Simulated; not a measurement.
`C=NB[SeH]` + H–F → `FB[SeH]` + `C=N`  (ligand exchange at a B–N bond)

Calculated with an electronic-structure code (gas phase, PBE0-D4/def2-TZVP geometries, no zero-point term in ΔE). CBS: MP2 limit from def2 TZ/QZ plus the TZ coupled-cluster correction, frozen cores. This one scheme is used for every species. DFT in def2-TZVPP. For Se outer-core shells are correlated without core-valence functions, which leaves a few kJ/mol of doubt a bond. Scalar relativity is left out up to krypton. One conformer a species, not always the lowest.

`C=NB[SeH]`:

```xyz
8

C    -1.068   -1.398   -0.399
N    -0.430   -0.410   -0.006
B     0.268    0.672    0.413
Se    1.901    1.199   -0.538
H    -0.861   -2.403   -0.016
H    -1.866   -1.307   -1.144
H    -0.107    1.300    1.355
H     2.163    2.347    0.335
```

H–F:

Cartesian coordinates in Å:
```
F -0.187 -0.409 -0.096
H 0.187 0.409 0.096
```

`FB[SeH]`:

Z-matrix (Å, degrees):
```
B
F 1 1.320
Se 1 1.934 2 118.0
H 1 1.194 2 119.8 3 180.0
H 3 1.467 1 93.3 2 -180.0
```

`C=N`:

Cartesian coordinates in Å:
```
C -0.246 -0.281 0.114
N 0.594 0.217 -0.683
H -0.590 0.194 1.040
H -0.675 -1.258 -0.117
H 0.916 1.128 -0.353
```

(1) Is it downhill or uphill in electronic energy at CCSD(T)/CBS, and by how much? (An estimate is asked.)

(2) What do these levels give: revPBE-D4, BHLYP-D4, revPBE, r2SCANh, SCS-MP2/def2-TZVPP, CCSD/def2-TZVPP? (Estimate.)

Largest T1 diagnostic among the species: 0.013.

## Answers

(1) The program gave: Downhill: ΔE = -0.41 eV.

(2) The program gave: revPBE-D4 -0.27, BHLYP-D4 -0.44, revPBE -0.36, r2SCANh -0.39, SCS-MP2/def2-TZVPP -0.47, CCSD/def2-TZVPP -0.50 eV.

The D4 term adds +0.07 eV with B3LYP and +0.04 eV with PBE0; it sums over pairs of atoms, weighted by their polarisabilities, and B3LYP, whose exchange is more repulsive, gets the larger term. At CCSD(T), def2-SVP lies −0.14 eV from the extrapolated value and def2-TZVPP −0.06 eV. Leaving LDA and LC-ωPBE aside and taking each functional with its dispersion term where it has one, the values, not all of them listed here, spread over 0.22 eV, from ωB97X-V to revPBE-D4. LDA lies +0.15 eV from PBE without D4.

B3LYP here is the variant with VWN-RPA as its local correlation; programs differ in this.

Wall-clock times of runs on species here (2 to 8 atoms): CCSD(T)/def2-SVP single point (4 runs), 0.15 to 7 s each; PBE0-D4/def2-TZVPP single point (4 runs), 0.15 to 5.5 s each; BHLYP-D4/def2-TZVPP single point (4 runs), 0.2 to 6 s each; wB97X-V/def2-TZVPP single point (4 runs), 0.4 to 11 s each; PBE0-D4/def2-TZVP relaxation (4 runs), 0.76 to 45 s each; PBE0-D4/def2-TZVP vibrational analysis (4 runs), 1.2 s to 2.5 min each. They ran on 2 threads of Arm Neoverse V1 (where recorded). Some hosts were shared with other jobs. The program was a development build.
